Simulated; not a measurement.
The gradient vanishes at this geometry of O3Zr (point group Cs).

```xyz
4

O      1.9751     0.4611     0.0000
Zr     0.2099     0.6786     0.0000
O     -1.7608    -0.1020     0.0000
O     -0.6027    -1.0376     0.0000
```
Charge 0, spin multiplicity 1.

Q: Is this stationary point a minimum or a saddle point for B3LYP (VWN5)-D3(BJ)/def2-TZVP with def2 ECPs, restricted? Give the evidence from the Hessian.

A: First-order saddle, 188i cm⁻¹. Harmonic wavenumbers (cm⁻¹): 188i, 160, 448, 684, 855, 907. The lowest imaginary mode moves mainly O3, O1, O4. Stepping along it and relaxing lowers the energy by 16.4 kcal/mol: the network is kept, and the end is three-dimensional, 4 bonds (1 O with 1 neighbour, 2 O with 2 neighbours, 1 Zr with 3 neighbours) (that point against this one: O–Zr 1.76/1.97 against 1.78/1.90/2.12 Å; sorted bond angles differing by up to 37°; O–O–Zr–O torsions 101° against 0/180°), and the point group is then Cs (minimum). The finite-difference Hessian keeps the D3 coordination weights fixed. Spin–orbit coupling is left out, which matters for heavy atoms. The multiplicity was held at 1; other spin states were not compared, and one may lie lower.
